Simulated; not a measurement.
Results of a calculation; reference values are marked as such.
Problem. The mean radii <r> (bohr) of the occupied orbitals of an atom or ion are listed with their occupations. Level of theory: scalar-relativistic Kohn-Sham, BLYP, spin-polarised, spherical densities, finite nucleus; Fermi nuclear charge, rms radius of each element as measured or else 0.836 A^(1/3) + 0.57 fm (a radial shooting solver on a logarithmic mesh with Libxc functionals).

| orbital | occ. | <r> |
|---|---|---|
| 1s down | 1 | 0.01033 |
| 1s up | 1 | 0.01033 |
| 2s up | 1 | 0.04335 |
| 2s down | 1 | 0.04335 |
| 2p up | 3 | 0.04306 |
| 2p down | 3 | 0.04306 |
| 3s up | 1 | 0.1129 |
| 3s down | 1 | 0.1129 |
| 3p up | 3 | 0.1216 |
| 3p down | 3 | 0.1216 |
| 3d up | 5 | 0.1120 |
| 3d down | 5 | 0.1120 |
| 4s up | 1 | 0.2410 |
| 4s down | 1 | 0.2410 |
| 4p up | 3 | 0.2683 |
| 4p down | 3 | 0.2683 |
| 4d up | 5 | 0.2770 |
| 4d down | 5 | 0.2770 |
| 4f up | 7 | 0.2639 |
| 4f down | 7 | 0.2639 |
| 5s up | 1 | 0.4785 |
| 5s down | 1 | 0.4785 |
| 5p up | 3 | 0.5508 |
| 5p down | 3 | 0.5508 |
| 5d up | 5 | 0.6251 |
| 5d down | 5 | 0.6249 |
| 6s up | 1 | 1.000 |
| 6s down | 1 | 0.9974 |
| 6p up | 3 | 1.262 |
| 5f up | 7 | 0.7768 |
| 6p down | 3 | 1.256 |
| 5f down | 7 | 0.7742 |
| 7s up | 1 | 2.671 |
| 7s down | 1 | 2.756 |
| 6d up | 5 | 1.972 |
| 6d down | 2 | 2.028 |

Name the element and its charge.

Solution. Z = 109, meitnerium, charge 0: Mt in [Rn] 5f14 6d(up 5, down 2) 7s2. The 1s radius gives Z: for a bare nucleus <r> = (2 gamma + 1)/(2Z) with gamma = sqrt(1 - (Z/c)^2), 0.01015 bohr for Z = 109, and screening makes it slightly larger (0.01033 here). The occupations add up to 109, and the charge is Z minus that.

Cost: the run behind this took 0.54 s on one thread (processor not recorded).
